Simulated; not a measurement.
System: tert-butylsilane, C4H12Si, net charge 0, singlet state. 
Geometry from a B3LYP-D3(BJ)/def2-TZVP optimisation:
```
C
C 1 1.5358
H 2 1.0923 1 111.73
H 2 1.0923 3 107.92 1 123.22
H 2 1.0951 3 107.55 4 115.76
C 1 1.5358 2 109.63 3 -59.29
H 6 1.0923 1 111.73 2 59.29
H 6 1.0923 7 107.92 1 -123.22
H 6 1.0951 7 107.55 8 -115.76
C 1 1.5358 2 109.63 3 -179.68
H 10 1.0923 1 111.73 2 -59.29
H 10 1.0923 11 107.92 1 123.22
H 10 1.0951 11 107.55 12 115.76
Si 1 1.8968 2 109.31 3 60.51
H 14 1.4846 1 110.36 2 -60.00
H 14 1.4846 15 108.57 1 121.07
H 14 1.4846 15 108.57 16 117.85
```
Charge 0, spin multiplicity 1.

Basis-set convergence of Hartree-Fock and MP2 correlation energies (hartree) with the program. Correlated levels leave the core frozen unless marked. Spin-orbit coupling is left out. Non-relativistic.

| basis | functions | E(HF) | E(corr, MP2) |
|---|---|---|---|
| cc-pV(D+d)Z | 139 | -447.40114 | -0.69563 |
| cc-pV(T+d)Z | 327 | -447.45843 | -0.84913 |
| cc-pV(Q+d)Z | 644 | -447.47201 | -0.90163 |

Extrapolating the two largest sets (X = 3 and 4) as X^-3: E(corr) = (64·(-0.90163) - 27·(-0.84913))/37 = -0.9399 Eh, an estimate of the basis-set limit. The largest set recovers 95.9 % of it, the smallest 74.0 %.
